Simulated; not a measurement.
A set of 12 reactions (group exchange), with CCSD(T)/CBS values in kJ/mol:

| reaction | ΔE |
| --- | --- |
| `O=CN[SiH3]` + `BCCl` → `BC([SiH3])Cl` + `NC=O` | 43.7 |
| `CBO[SiH](N)F` + `C=C[SiH3]` → `CB/C=C/[SiH3]` + `N[SiH](O)F` | 118.5 |
| `C[SiH2][Al]1[CH2][SiH2]1` + `OC(F)F` → `C[SiH2]C(O)F` + `[F][Al]1[CH2][SiH2]1` | -163.1 |
| `[OH][GeH2][C]#C[SiH3]` + `C#C[SiH](O)F` → `[OH][GeH2][C]#C[SiH](O)F` + `C#C[SiH3]` | 0.9 |
| `FC#C[TeH]` + `[SbH3]` → `[SbH2][TeH]` + `C#CF` | -108.9 |
| `[SeH][SnH2][SeH]` + `BOCO` → `OCOB[SeH]` + `[SeH][SnH3]` | 23.5 |
| `BCCCl` + `C=C` → `BC=C` + `CCCl` | -25.0 |
| `O/C(Cl)=[CH]/[GaH2]` + `[CH3][AlH2]` → `[AlH2][CH2][GaH2]` + `C=C(O)Cl` | 5.1 |
| `[NH2][AlH][SeH]` + `[F][GeH]([F])[F]` → `[F][Ge]([F])([F])[SeH]` + `[NH2][AlH2]` | 71.4 |
| `O/C(Cl)=[CH]/[GaH2]` + CH₄ → `C/C=C(\O)Cl` + `[GaH3]` | 63.3 |
| `NBC(N)S` + `CC=O` → `NC(S)CC=O` + `BN` | 28.9 |
| `CC(C)[Si](Cl)(Cl)Cl` + `FB(F)F` → `FB(F)[Si](Cl)(Cl)Cl` + `CC(C)F` | 238.1 |

Gas-phase electronic energies from the program, PBE0-D4/def2-TZVP geometries. CCSD(T)/CBS is the MP2 limit (def2-TZVPP, def2-QZVPP) plus CCSD(T) − MP2 in def2-TZVPP, frozen cores. This one scheme is used for every species. Double bonds are as drawn, so ΔE can hold a change between cis and trans. Functionals use def2-TZVPP. B3LYP here is the variant with VWN-RPA as its local correlation; programs differ in this. Elements past krypton have def2 core potentials. For Ga, Ge, Sb, Se, Sn, Te outer-core shells are correlated without core-valence functions, which leaves a few kJ/mol of doubt a bond. Scalar relativity is left out up to krypton. One conformer a species, not always the lowest.

Q: Give the mean, mean absolute and largest difference (level minus CCSD(T)/CBS, kJ/mol) for: PBE-D4, r2SCAN-D4, B3LYP-D4, ωB97M-V, PBE, r2SCAN, PBE0, HF/def2-TZVPP, MP2/def2-TZVPP, SCS-MP2/def2-TZVPP, CCSD/def2-TZVPP, MP2/def2-QZVPP, SCS-MP2/def2-QZVPP, CCSD/CBS(def2). (An estimate is asked.)

A: Computed: 
| level | mean | mean absolute | largest |
| --- | --- | --- | --- |
| PBE-D4 | -1.9 | 9.3 | 27.4 |
| r2SCAN-D4 | 0.0 | 5.1 | 16.9 |
| B3LYP-D4 | -1.0 | 4.3 | -12.7 |
| ωB97M-V | -0.4 | 3.5 | -6.8 |
| PBE | -2.2 | 10.1 | -32.1 |
| r2SCAN | -0.1 | 5.3 | 17.1 |
| PBE0 | -0.8 | 7.5 | 29.2 |
| HF/def2-TZVPP | 2.0 | 8.0 | 18.0 |
| MP2/def2-TZVPP | 1.6 | 4.1 | 19.1 |
| SCS-MP2/def2-TZVPP | 1.0 | 3.5 | 12.5 |
| CCSD/def2-TZVPP | 1.1 | 4.0 | 13.1 |
| MP2/def2-QZVPP | 1.0 | 3.6 | 18.4 |
| SCS-MP2/def2-QZVPP | 0.5 | 3.0 | -9.7 |
| CCSD/CBS(def2) | 0.1 | 1.6 | -3.3 |

The largest T1 diagnostic in the set is 0.016, for `NC=O` (customary mark 0.02).

CCSD(T)/CBS is a level of theory with its own doubt, and the functionals carry their triple-zeta basis error, so these figures describe this set and don't rank the functionals.

Wall-clock times of runs on species here (4 to 14 atoms): PBE-D4/def2-TZVPP single point (47 runs), 0.3 to 14 s each on 2 to 4 threads, plus one NVIDIA H100 GPU for 4 of the runs; r2SCAN-D4/def2-TZVPP single point (47 runs), 0.55 to 18 s each on 2 to 4 threads, plus one NVIDIA H100 GPU for 4 of the runs; CCSD(T)/def2-QZVPP single point (10 runs), 4.8 s to 6.2 min each on 2 to 4 threads, plus one NVIDIA H100 GPU for 3 of the runs; PBE0-D4/def2-TZVP vibrational analysis (38 runs), 1.7 s to 4.8 min each on 2 to 4 threads, plus one NVIDIA H100 GPU for one of the runs. They ran on various AMD EPYC, Arm Neoverse and Intel Xeon processors (where recorded). Some hosts and some GPUs were shared, and the program was a development build.
